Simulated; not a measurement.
Reactions of H₄SSn (`[SH][SnH3]`).

Isolated molecules relaxed with PBE0-D4/def2-TZVP; ΔE leaves out vibrations. CCSD(T)/CBS is the MP2 limit (def2-TZVPP, def2-QZVPP) plus CCSD(T) − MP2 in def2-TZVPP, frozen cores. This one scheme is used for every species. Functionals use def2-TZVPP. Elements past krypton have def2 core potentials. For Ge, Se, Sn, Te outer-core shells are correlated without core-valence functions, which leaves a few kJ/mol of doubt a bond. Scalar relativity is left out up to krypton. Each species was taken in one conformer, which may not be the lowest.

| reaction | CCSD(T)/CBS(def2) (eV) |
| --- | --- |
| `[SH][SnH3]` + `C[O][GeH]([CH3])[SeH]` → `[SH][SnH2][SeH]` + `C[O][GeH2][CH3]` | -0.16 |
| `[SH][SnH3]` + `F[SiH2]OP` → `[PH2][SnH2][SH]` + `O[SiH2]F` | ? |
| `[SH][SnH3]` + `BP(N)[SiH3]` → `B[P]([SiH3])[SnH3]` + `NS` | 0.79 |
| `[SH][SnH3]` + `[SiH3]CC1=C[Te]1` → `[SiH3][CH2][SnH2][SH]` + `C1=C[Te]1` | -0.14 |

Fill in the missing values. (An estimate is asked.)

The program gave: `[SH][SnH3]` + `F[SiH2]OP` → `[PH2][SnH2][SH]` + `O[SiH2]F`: -0.62 eV.

Largest T1 diagnostic: 0.016, for `BP(N)[SiH3]`.

Wall-clock times of runs on species here: PBE0-D4/def2-TZVP vibrational analysis (10 runs), 9 s to 3.7 min each. They ran on 2 to 4 threads of various AMD EPYC, Arm Neoverse and Intel Xeon processors (where recorded). Some shared hosts; development build.
